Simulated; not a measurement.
Results of a calculation; reference values are marked as such.
The berkelium ion Bk72+, configuration [Ar] 3d7 (the NIST ground configuration).

Code: a radial shooting solver on a logarithmic mesh with Libxc functionals. Model: scalar-relativistic Kohn-Sham, PBE, spin-unpolarised, spherical densities, point nucleus.

Energy parts (hartree):
part                       energy
total                 -26645.0208
kinetic                33149.1928
electron-nucleus      -62775.3896
Hartree                 3294.8267
exchange-correlation    -313.6508

Orbitals (lengths in bohr, moments of r in powers of bohr):
1s: occ. 2; eigenvalue (hartree) -5063.050; <r^2> 0.0002237; <r> 0.01257
2s: occ. 2; eigenvalue (hartree) -1122.320; <r^2> 0.003295; <r> 0.05256
2p: occ. 6; eigenvalue (hartree) -948.9901; <r^2> 0.003034; <r> 0.04974
3s: occ. 2; eigenvalue (hartree) -417.0588; <r^2> 0.02004; <r> 0.1323
3p: occ. 6; eigenvalue (hartree) -368.4572; <r^2> 0.02152; <r> 0.1363
3d: occ. 7; eigenvalue (hartree) -333.5316; <r^2> 0.01751; <r> 0.1230

The highest occupied level is 3d at -9075.9 eV. The density falls to 0.001 e/bohr^3 at r = 0.47 bohr. For comparison, the ionisation energy in NIST's Atomic Spectra Database is 9050 eV (theoretical). In exact Kohn-Sham theory the highest level is minus the ionisation energy, but local and semilocal functionals leave it too shallow, through self-interaction and a potential that decays too fast; potentials with the right tail come closer.

Beside tabulated values, note that spin-unpolarised runs miss the spin-polarisation part of the exchange energy of open shells, and scalar-relativistic runs lack spin-orbit coupling.

Timing: the run behind this needed 0.08 s of wall time on one thread (processor not recorded).
